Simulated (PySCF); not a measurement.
# Heteronuclear NMR

Atoms are numbered as in `[O:1]=[B:2][Br:3]`.

Computed data (PySCF 2.14): structure optimised with PBE0-D3(BJ)/def2-SVP, NMR shieldings at PBE0/pcSseg-1/GIAO, spin–spin couplings from B3LYP/pcJ-1 (pcSseg-1 on Br). No relativistic terms, no solvent model, single conformer.

Problem. What are the 17O shifts?

Solution. 
```json
{"atoms": "O1", "environment": "oxygen bonded to B", "σ (ppm)": "60.3", "δ (ppm)": "210.3"}
```

Shieldings were converted by a linear fit to measured shifts: 17O (scatter 13.4 ppm rms, 14.2 ppm with the 1 outlier that the fit left out vs liquid water, solution or neat liquid). A few per cent of atoms miss by over 2 rms, more outside the fitted compound classes.

Couplings (the largest are listed; each averaged over equivalent pairs; quadrupolar broadening usually hides them): 1J(O1,B2) = -16.8 Hz.

On a 500 MHz spectrometer 17O resonates near 67.8 MHz, so 1 ppm is 67.8 Hz.

Relativistic effects, spin–orbit coupling among them, are left out; they matter for Br and for the light atoms bonded to it.

Timing: of two timed runs behind this (inputs of 3 atoms), the shorter took 2.5 s of wall time and the longer 4.2 s, on one thread of AMD EPYC 7R43. Of these: PBE0/pcSseg-1 NMR shielding, 4.2 s. The hosts were shared with other jobs, which can slow a run.
